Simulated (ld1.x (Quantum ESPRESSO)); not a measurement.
**Debugging a pseudopotential input (Pr, ld1.x (Quantum ESPRESSO) 7.5)**

Command:

```bash
ld1.x < Pr.in > Pr.out
```

Input:

```
&input
   title='Pr', zed=59., rel=1, dft='PBE', iswitch=3,
   config='[Xe] 4f3 5d0 6s1 6p0',
   nld=4, rlderiv=3.30, eminld=-5.0, emaxld=5.0, deld=0.02
 /
 &inputp
   pseudotype=2, tm=.true., lloc=1,
   nlcc=.true., rcore=1.60,
   file_pseudopw='Pr.UPF', file_wfcaegen='ae.wfc', file_wfcncgen='nc.wfc', file_beta='beta', file_chi='chi'
 /
4
5S  1  0   2.00   0.00  2.15  2.15  0.0
5D  3  2   0.00   0.00  3.05  3.05  0.0
4F  4  3   3.00   0.00  1.55  1.55  0.0
5P  2  1   6.00   0.00  0.30  0.30  0.0
 &test
   configts(1)='4f3 5s2 5p6 5d0 6s1 6p0'
 /
```

This is an input that runs to its end, with one change: radius of 5P set to 0.30 bohr. The unchanged file is no sound one. Note: ghost state, extra bound levels that the all-electron valence spectrum of the same l lacks: s at -1159.0 eV. A true bound ghost makes a file unfit for plane-wave use. The potential misses its own reference levels by up to 0.4 eV. ld1.x takes every shell without a wave as core, so the model core holds the 6s electrons as well and exchange and correlation see them twice. This cancels in the reference configuration, but the file is broken for other ones, and its errors say nothing about a proper core correction.

**Question.** How does the run end?

**Answer.** The program stops in the test that follows the generation: "run_pseudo: Errors in PS-KS equation".

```

      Computing core charge for nlcc:

       r > 1.60 : true rho core
       r < 1.60 : rho core = a sin(br)/r    a=   1.02  b=   1.77

      Integrated core pseudo-charge :   2.01

      Wfc   5S  rcut= 2.165  Using Troullier-Martins method

      Wfc   5D  rcut= 3.072  Using Troullier-Martins method

      Wfc   4F  rcut= 1.564  Using Troullier-Martins method

       Warning: n=4, l=3 expected 0 nodes, found *
       Setting wfc to zero for this iteration
       (This warning will only be printed once per wavefunction)

       Warning: n=1, l=0 expected 0 nodes, found *
       Setting wfc to zero for this iteration
       (This warning will only be printed once per wavefunction)

       Warning: n=2, l=1 expected 0 nodes, found *
       Setting wfc to zero for this iteration
       (This warning will only be printed once per wavefunction)

       Warning: n=2, l=0 expected 1 nodes, found *
       Setting wfc to zero for this iteration
       (This warning will only be printed once per wavefunction)

     ------------------- End of pseudopotential generation -------------------

     Computing logarithmic derivative in   3.29113

 %%%%%%%%%%%%%%%%%%%%%%%%%%%%%%%%%%%%%%%%%%%%%%%%%%%%%%%%%%%%%%%%%%%%%%%%%%%%%%
     Error in routine run_pseudo (1):
     Errors in PS-KS equation
 %%%%%%%%%%%%%%%%%%%%%%%%%%%%%%%%%%%%%%%%%%%%%%%%%%%%%%%%%%%%%%%%%%%%%%%%%%%%%%

     stopping ...
```

Cost: of two timed runs behind this (1 unconverged or failed), the shorter lasted 4.3 s of wall time and the longer 5.5 s, on one thread (processor not recorded).
